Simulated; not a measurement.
The Al1–H4 bond of Al2Br2H4 (SMILES [AlH2][Br].[AlH2][Br]) is stretched (multiplicity 1, the rest rigid).
Geometry at rest (charge 0, multiplicity 1):
```
atom    x (Å)    y (Å)    z (Å)
----  -------  -------  -------
Al     1.7122   0.0132  -0.0090
Al    -1.7122  -0.0133  -0.0124
Br    -0.0139   1.7980  -0.0054
H      2.4186   0.0267   1.3889
H      2.3937   0.0103  -1.4194
Br     0.0139  -1.7979   0.0153
H     -2.4214  -0.0107   1.3842
H     -2.3908  -0.0267  -1.4241
```

Correlated levels freeze the cores. Filled d and f shells under p-block atoms count as core.

Codes used: unnamed code (Gaussian orbitals). Values without a source in brackets are computed.

FIC-MRCISD+Q on CASSCF(2,2)/def2-SVP, total energies (hartree):

```json
[
 {"R (Å)": "1.566", "CASSCF": "-5630.372590", "MRCISD": "-5630.735298", "weight c² of the reference": "0.86483"},
 {"R (Å)": "2.741", "CASSCF": "-5630.284912", "MRCISD": "-5630.639682", "weight c² of the reference": "0.86572"},
 {"R (Å)": "5.012", "CASSCF": "-5630.246365", "MRCISD": "-5630.599354", "weight c² of the reference": "0.86589"}
]
```

Problem. Add the Davidson correction (E_MRCISD − E_CASSCF)(1 − c²)/c² and give the energies above the first point at the three levels.

Solution. 
Corrections (hartree): -0.056688, -0.055030, -0.054670. Above the first point (kcal/mol):
- R = 2.741 Å: CASSCF 55.0, MRCISD 60.0, with the correction 61.0
- R = 5.012 Å: CASSCF 79.2, MRCISD 85.3, with the correction 86.6

The program is a first-principles code.
